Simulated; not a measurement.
A set of 12 reactions (silylene extrusion), with CCSD(T)/CBS values in kJ/mol:

```tsv
reaction	ΔE
`S[SiH2][CH2][GeH3]` → `[CH3][GeH3]` + `[SiH]S`	171.5
`C[SiH](C)[S][AlH2]` → `C[Si]C` + `[AlH2][SH]`	308.9
`O[SiH](Cl)[GeH2][Cl]` → `[Cl][GeH2][Cl]` + `O[SiH]`	236.7
`O[SiH](O)[SiH2]F` → `O[SiH](O)F` + `[SiH2]`	177.1
`C[SiH](C)[S][AlH2]` → `C[S][AlH2]` + `C[SiH]`	374.3
`O[SiH](O)[SiH2]F` → `O[Si]O` + `F[SiH3]`	109.7
`FC[SiH2][InH2]` → `F[CH2][InH2]` + `[SiH2]`	288.8
`O=[CH][InH][SiH2]O` → `O=[CH][InH2]` + `O[SiH]`	219.3
`N[Si](O)(F)CF` → `NCF` + `O[Si]F`	229.2
`BCS[SiH2]C` → `BCS` + `C[SiH]`	297.6
`N[Si](O)(F)CF` → `FCF` + `N[Si]O`	335.7
`C/C([SiH3])=C\O` → `C/C=C/O` + `[SiH2]`	241.9
```

Computed with an electronic-structure code on PBE0-D4/def2-TZVP structures; ΔE is electronic, products minus reactants. CCSD(T)/CBS is the MP2 limit (def2-TZVPP, def2-QZVPP) plus CCSD(T) − MP2 in def2-TZVPP, frozen cores. This one scheme is used for every species. Double bonds are as drawn, so ΔE can hold a change between cis and trans. Functionals use def2-TZVPP. B3LYP here is the variant with VWN-RPA as its local correlation; programs differ in this. HSE06 is defined as in plane-wave codes. def2 core potentials past Kr. For Ge, In outer-core shells are correlated without core-valence functions, which leaves a few kJ/mol of doubt a bond. Scalar relativity is left out up to krypton. Each species was taken in one conformer, which may not be the lowest. Close contacts that the SMILES don't draw, and that count in the energies: H···Al 1.93 Å in `C[SiH](C)[S][AlH2]`.

Question: Give the mean, mean absolute and largest difference (level minus CCSD(T)/CBS, kJ/mol) for: BLYP-D4, r2SCAN-D4, PBE0-D4, B3LYP-D4, r2SCANh-D4, ωB97X-V, B3LYP, r2SCAN0, HSE06, CAM-B3LYP, LC-ωPBE, MP2/def2-SVP, SCS-MP2/def2-QZVPP, MP2/CBS(def2). (An estimate is asked.)

Answer: Computed: 
| level | mean | mean absolute | largest |
| --- | --- | --- | --- |
| BLYP-D4 | -21.7 | 21.7 | -34.1 |
| r2SCAN-D4 | 16.1 | 16.1 | 25.2 |
| PBE0-D4 | 10.1 | 11.7 | 20.3 |
| B3LYP-D4 | -8.8 | 9.1 | -15.9 |
| r2SCANh-D4 | 17.8 | 17.8 | 27.0 |
| ωB97X-V | 6.5 | 7.0 | 15.2 |
| B3LYP | -26.0 | 26.0 | -37.8 |
| r2SCAN0 | 16.7 | 16.7 | 24.5 |
| HSE06 | 0.5 | 6.6 | -16.5 |
| CAM-B3LYP | -12.4 | 12.4 | -20.7 |
| LC-ωPBE | 12.9 | 12.9 | 22.7 |
| MP2/def2-SVP | -6.4 | 9.4 | -29.2 |
| SCS-MP2/def2-QZVPP | 1.7 | 3.1 | 6.4 |
| MP2/CBS(def2) | 18.2 | 18.2 | 27.1 |

The largest T1 diagnostic in the set is 0.017, for `O=[CH][InH2]` (customary mark 0.02).

CCSD(T)/CBS is a level of theory with its own doubt, and the functionals carry their triple-zeta basis error, so these figures describe this set and don't rank the functionals.

Wall times of runs on species here (3 to 14 atoms): BLYP-D4/def2-TZVPP single point (29 runs), 0.25 to 3.3 s each; PBE0-D4/def2-TZVPP single point (29 runs), 0.25 to 6 s each; r2SCAN-D4/def2-TZVPP single point (29 runs), 0.55 to 8 s each; wB97X-V/def2-TZVPP single point (29 runs), 0.7 to 14 s each; MP2/def2-QZVPP single point (18 runs), 6 to 53 s each; PBE0-D4/def2-TZVP vibrational analysis (29 runs), 0.9 s to 4.7 min each. They ran on 2 to 4 threads of various AMD EPYC, Arm Neoverse and Intel Xeon processors (where recorded). Some hosts were shared, so the times are rough. The program was a development build.
